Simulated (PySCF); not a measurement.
Intended: Cl₂Mg, triplet, geometry from GFN2-xTB (such geometries of metal compounds can be far from the true shape) (a higher spin typed on purpose: for a closed-shell molecule this is an excited state), PBE0/cc-pVDZ (PySCF).

Input for PySCF:
```python
from pyscf import gto, scf, dft

mol = gto.M(
    atom='''
Mg    0.00000000    0.00000000    0.00000000
Cl    0.00000000    0.00000000    2.37523307
Cl   -0.00000000   -0.00000000   -2.37523307
''',
    basis='cc-pvdz',
    spin=2,
    verbose=4,
)

mf = dft.UKS(mol)
mf = mf.define_xc_('0.25*HF + 0.75*PBE, PBE', xctype='GGA')
mf.kernel()
```

It wrote (shortened):

```
cycle= 29 E= -1102.34667890209  delta_E= 0.00132  |g|= 0.0579  |ddm|= 0.0187

cycle= 30 E= -1102.3476893791  delta_E= -0.00101  |g|= 0.0449  |ddm|= 0.847

cycle= 31 E= -1102.34659402409  delta_E= 0.0011  |g|= 0.0588  |ddm|= 0.0144

cycle= 32 E= -1102.3467382554  delta_E= -0.000144  |g|= 0.0572  |ddm|= 0.848

cycle= 33 E= -1102.34848067533  delta_E= -0.00174  |g|= 0.0313  |ddm|= 0.837

cycle= 34 E= -1102.34705595138  delta_E= 0.00142  |g|= 0.0534  |ddm|= 0.122

cycle= 35 E= -1102.34796344265  delta_E= -0.000907  |g|= 0.0407  |ddm|= 0.0142

cycle= 36 E= -1102.34717877235  delta_E= 0.000785  |g|= 0.0514  |ddm|= 0.846

cycle= 37 E= -1102.34715867519  delta_E= 2.01e-05  |g|= 0.0521  |ddm|= 0.0181

cycle= 38 E= -1102.3470972174  delta_E= 6.15e-05  |g|= 0.0529  |ddm|= 0.00368

cycle= 39 E= -1102.34782843637  delta_E= -0.000731  |g|= 0.0426  |ddm|= 0.0244

cycle= 40 E= -1102.34782184601  delta_E= 6.59e-06  |g|= 0.0426  |ddm|= 0.026

cycle= 41 E= -1102.34823479462  delta_E= -0.000413  |g|= 0.0352  |ddm|= 0.0716

cycle= 42 E= -1102.34706691918  delta_E= 0.00117  |g|= 0.0517  |ddm|= 0.106

cycle= 43 E= -1102.34746628069  delta_E= -0.000399  |g|= 0.0479  |ddm|= 0.846

cycle= 44 E= -1102.34505353796  delta_E= 0.00241  |g|= 0.0692  |ddm|= 0.0665

cycle= 45 E= -1102.34731610629  delta_E= -0.00226  |g|= 0.0499  |ddm|= 0.0489

cycle= 46 E= -1102.34823307962  delta_E= -0.000917  |g|= 0.0358  |ddm|= 0.0823

cycle= 47 E= -1102.34824559241  delta_E= -1.25e-05  |g|= 0.0358  |ddm|= 0.818

cycle= 48 E= -1102.34804486635  delta_E= 0.000201  |g|= 0.0394  |ddm|= 0.056

cycle= 49 E= -1102.34729110024  delta_E= 0.000754  |g|= 0.0497  |ddm|= 0.0416

cycle= 50 E= -1102.34729875638  delta_E= -7.66e-06  |g|= 0.0499  |ddm|= 0.00465
SCF not converged.
SCF energy = -1102.34729875638 after 50 cycles  <S^2> = 2.0004438  2S+1 = 3.0002959
```

Find the mistake and give the fix.

The hybrid was given through define_xc_ with an HF term. With mf.xc left at its default, the exact exchange is left out, so this is not PBE0 and the energy, near -1102.35 Eh, is far too high. Here the run also doesn't converge: `SCF not converged.`. Mend: mf.xc = 'pbe0'.
```diff
 mf = dft.UKS(mol)
-mf = mf.define_xc_('0.25*HF + 0.75*PBE, PBE', xctype='GGA')
+mf.xc = 'pbe0'
 mf.kernel()
```
The mended run converges to -1120.04848 Eh.
